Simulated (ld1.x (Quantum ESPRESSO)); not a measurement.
## Logarithmic derivatives: Ge, TM

germanium, norm-conserving Troullier–Martins (Kleinman–Bylander form), made with ld1.x (Quantum ESPRESSO) 7.5 (PBEsol, scalar-relativistic). Core [Ne] 3s2, reference 3p6 3d10 4s1 4p3. Waves: 4s (bound): rc 1.30 bohr; 3p (bound): rc 0.80 bohr; 3d (bound): rc 0.95 bohr. Local part: the d channel. Core correction: a·sin(br)/r model core inside 0.85 bohr.

Occupied shells without a wave of their own: 4p. They enter only through the test configuration that unscreens the potential, and ld1.x also counts them in the model core charge.

The phase is arctan(r·u′/u) with u = r·R(r), unwrapped; energies in Ry, scanned from -11 to 5 Ry. A pole is an energy at which the radial function vanishes at the test radius. The pseudo phase is shifted by a multiple of π to meet the all-electron one at the reference energy, and phase errors are pseudo minus all-electron; the curves can meet again beyond the range given. Levels narrower than the energy grid can be missing from the lists of poles.

| channel | radius (bohr) | reference energy (Ry) | poles, all-electron | poles, pseudo | unbroken range about the reference energy with phases within 0.05 rad | phase error 1 Ry above the reference energy (rad) |
| --- | --- | --- | --- | --- | --- | --- |
| s | 1.41 | -0.93 | none | 3.04 | -10.2 to 0.3 | -0.028 |
| p | 1.41 | -8.62 | -8.24 | -8.24 | below 1.0 | +0.001 |
| d | 1.41 | -2.28 | -1.56 | -1.55 | below 3.4 | +0.003 |

Note: ghost state, extra bound levels that the all-electron valence spectrum of the same l lacks: s at -419.0 eV. A true bound ghost makes a file unfit for plane-wave use. ld1.x takes every shell without a wave as core, so the model core holds the 4p electrons as well and exchange and correlation see them twice. This cancels in the reference configuration, but the file is broken for other ones, and its errors say nothing about a proper core correction.

Phases in the s channel:

```csv
E (Ry),all-electron,pseudo
-11.00,1.396,1.329
-10.76,1.386,1.325
-10.52,1.377,1.322
-10.28,1.369,1.319
-10.04,1.361,1.315
-9.80,1.355,1.311
-9.56,1.348,1.308
-9.32,1.342,1.304
-9.08,1.336,1.299
-8.84,1.330,1.295
-8.60,1.324,1.291
-8.36,1.318,1.286
-8.12,1.312,1.281
-7.88,1.305,1.276
-7.64,1.299,1.270
-7.40,1.292,1.265
-7.16,1.285,1.259
-6.92,1.278,1.252
-6.68,1.271,1.246
-6.44,1.263,1.238
-6.20,1.255,1.231
-5.96,1.246,1.223
-5.72,1.237,1.215
-5.48,1.228,1.206
-5.24,1.217,1.196
-5.00,1.206,1.186
-4.76,1.195,1.175
-4.52,1.182,1.163
-4.28,1.168,1.150
-4.04,1.154,1.136
-3.80,1.138,1.121
-3.56,1.120,1.105
-3.32,1.101,1.087
-3.08,1.080,1.067
-2.84,1.057,1.045
-2.60,1.031,1.021
-2.36,1.002,0.994
-2.12,0.970,0.963
-1.88,0.933,0.928
-1.64,0.892,0.888
-1.40,0.845,0.843
-1.16,0.790,0.789
-0.92,0.727,0.727
-0.68,0.654,0.653
-0.44,0.570,0.566
-0.20,0.473,0.461
0.04,0.362,0.335
0.28,0.236,0.187
0.52,0.098,0.015
0.76,-0.048,-0.175
1.00,-0.198,-0.375
1.24,-0.343,-0.571
1.48,-0.480,-0.754
1.72,-0.604,-0.918
1.96,-0.714,-1.063
2.20,-0.810,-1.191
2.44,-0.893,-1.307
2.68,-0.965,-1.414
2.92,-1.027,-1.519
3.16,-1.081,-1.627
3.40,-1.128,-1.743
3.64,-1.169,-1.878
3.88,-1.205,-2.043
4.12,-1.237,-2.254
4.36,-1.266,-2.524
4.60,-1.292,-2.848
4.84,-1.315,-3.182
```

Run time: the run behind this took 1.4 s (wall time) on one thread (processor not recorded).
